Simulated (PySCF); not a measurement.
## How methods differ on the ionisation energy of Rn⁷²⁺

Rn⁷²⁺ [Ne] 3s2 3p2 (3P) → Rn⁷³⁺ [Ne] 3s2 3p1 (2P), as a difference of total energies. All numbers are calculated (PySCF 2.14, the spin-free X2C one-electron Hamiltonian (Gaussian nucleus), in an even-tempered Gaussian basis (17 s from 23 bohr⁻², ratio 2.5; 12 p from 30 bohr⁻², ratio 2.5; 4 d from 110 bohr⁻², ratio 2.7; 4 f from 170 bohr⁻², ratio 2.7)). Correlated levels: outer shells: 1s2 frozen; virtual orbitals above 40 to 60 times the deepest correlated orbital energy dropped. The calculations carry no spin-orbit coupling.

```tsv
method	ionisation energy (eV)
UHF	9109.4
MP2 (outer shells)	9110.3
SCS-MP2 (outer shells)	9110.1
CCSD (outer shells)	9110.3
CCSD(T) (outer shells)	9110.3
```

Spin-orbit coupling is strong in these open shells (close to jj coupling). The scalar numbers leave it out and a first-order estimate fails, so it can dominate the gap to the real levels.

Breit and QED terms and the two-electron picture change are absent.

For comparison: 9610 ± 70 eV (theoretical estimate listed by NIST; NIST Atomic Spectra Database, ionization energies).
